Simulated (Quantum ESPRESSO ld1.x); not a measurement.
The numbers below are computed, except where a source is named.
Species: the fermium ion Fm79+. Configuration: [Ar] 3d3. Code: ld1.x of Quantum ESPRESSO 7.5. Model: Dirac Kohn-Sham, PBEsol, spin-unpolarised, spherical densities, point nucleus; open shells are shared between the two j in proportion to 2j + 1.

Radial electron density D(r) = 4 pi r^2 rho(r):

r (bohr),D(r) (e/bohr)
0.0007136,24.88
0.0009,32.89
0.001135,43.05
0.001443,56.14
0.00182,71.41
0.002295,89.06
0.002917,109.0
0.003679,128.5
0.004639,145.8
0.005851,157.9
0.007438,162.4
0.00938,158.0
0.01183,147.8
0.01492,139.2
0.01896,141.3
0.02392,157.5
0.03016,177.9
0.03804,181.8
0.04836,154.7
0.06098,114.9
0.07691,96.30
0.09777,105.0
0.1233,102.5
0.1555,67.00
0.1961,25.61
0.2493,4.790
0.3144,0.4251
0.3965,0.01423
0.5,0.0001420

D(r) has 3 maxima, at r = 0.00738, 0.0351, 0.108 bohr, and minima at 0.0163, 0.0781 bohr, inside which lie 2.14, 10.93 electrons.

The run behind this needed 0.63 s of wall time on one thread (processor not recorded).
